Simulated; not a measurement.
Results at the PBE0-D4/def2-TZVP geometry: HOMO energy (PBE/def2-TZVPP) -5.96 eV; size of the dipole moment (PBE/def2-TZVPP) 2.67 D; LUMO energy (PBE/def2-TZVPP) -1.86 eV.

Each molecule was computed in one conformer, which needn't be the lowest.

Which molecule gave them?
A. `[OH][GeH]([SiH3])[SH]`
B. `FC(F)=CCl`
C. `CC(=N)C[SiH3]`
D. `B[O][Zn][SiH3]`

D. The others give `CC(=N)C[SiH3]`: -5.93, 2.25, -1.10; `[OH][GeH]([SiH3])[SH]`: -6.22, 0.33, -1.15; `FC(F)=CCl`: -6.12, 0.90, -0.83.

Wall times of runs on species here: PBE0-D4/def2-TZVP vibrational analysis (2 runs), 53 s to 2.1 min each. They ran on 4 threads of AMD EPYC 7R13 or Intel Xeon Platinum 8488C. Shared hosts; development build.
